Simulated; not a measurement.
```yaml
crystal:
  periodic: [false, false, false]
  atoms:
    - {symbol: Se, position_ang: [-1.966420, 0.316624, -0.167013]}
    - {symbol: Se, position_ang: [1.456809, 0.047552, -0.968752]}
    - {symbol: Se, position_ang: [0.282456, -1.308115, 0.674065]}
    - {symbol: Se, position_ang: [1.303418, 1.961079, 0.230364]}
    - {symbol: Se, position_ang: [-1.136548, 2.297201, 0.317745]}
    - {symbol: Se, position_ang: [0.060285, -3.314351, -0.086409]}
basis:
  gaussian: {orbitals: def2-TZVP, initial_orbitals: start.molden}
total_charge: 1
magnetization: {spin_polarized: true, initial_magnetization: 1}
hamiltonian: {xc: pbe0, dispersion: d4}
scf: {omitted_lower_state_checks: [starts]}
output: {orbitals: {seedname: orbitals}}
```

The file start.molden holds the orbitals of an earlier run on this structure, at another level or in another basis.

```sh
$ dft run in.yaml --threads 4 --pin off --events-out ev --progress --plain --max-ram 4787MiB
```

Q: Does this run fit into the memory that it is given?

A: No. It has 288 basis functions, and the program plans for 6 GiB where 5 GiB are given.

Cost: the PBE0-D4/def2-TZVP single point behind this (6 atoms in its input) lasted 2.3 s of wall time on 4 threads of Arm Neoverse V1. The host was shared, and the program was a development build.
